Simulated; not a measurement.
Cartesian coordinates in Å:
```
B -0.013 -1.234 -0.195
C -0.736 -0.451 0.890
C -0.062 0.726 0.734
Si 0.441 0.508 -1.064
H 0.371 -2.363 -0.166
H -1.340 -0.725 1.752
H 0.101 1.461 1.521
H -0.559 1.119 -1.978
H 1.796 0.958 -1.493
```

Charge 0, multiplicity 1.

List the PBE/def2-TZVPP orbital energies in eV. (Estimate.)

The program gave: Occupied: -1779.25, -269.80, -269.30, -177.02, -137.02, -93.78, -93.74, -93.71, -19.84, -14.13, -13.58, -11.48, -10.75, -8.72, -8.53, -7.67, -7.02, -6.49. Lowest empty: -2.58, -1.33, -0.38, 0.80, 1.00, 1.11, 1.86, 2.05.
